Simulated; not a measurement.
Isolated molecules relaxed with PBE0-D4/def2-TZVP; ΔE leaves out vibrations. CBS: MP2 limit from def2 TZ/QZ plus the TZ coupled-cluster correction, frozen cores. This one scheme is used for every species. DFT in def2-TZVPP. Each species was taken in one conformer, which may not be the lowest.

Consider the formal exchange of groups at the Si–C bond: `FC([SiH3])CCl` + `C[SiH2]CF` → `C[SiH]([SiH3])CF` + `FCCCl`.

**Question.** Is it downhill or uphill in electronic energy at CCSD(T)/CBS, and by how much? (Best estimate.)

**Answer.** The program gave: Downhill: ΔE = -0.26 eV.

**Question.** What do these levels give: r2SCAN-D4, PBE0-D4, ωB97X-V, HF/def2-QZVPP, SCS-MP2/def2-QZVPP, CCSD/CBS(def2)? (An estimate is asked.)

**Answer.** The program gave: r2SCAN-D4 -0.28, PBE0-D4 -0.35, ωB97X-V -0.26, HF/def2-QZVPP -0.24, SCS-MP2/def2-QZVPP -0.22, CCSD/CBS(def2) -0.26 eV.

Largest T1 diagnostic among the species: 0.012.

Wall-clock times of runs on species here: CCSD(T)/def2-TZVPP single point (4 runs), 2.2 s to 8.8 min each. They ran on 2 to 4 threads of various AMD EPYC and Arm Neoverse processors, plus one NVIDIA H100 GPU for one of the runs. Shared hosts and GPUs; development build.
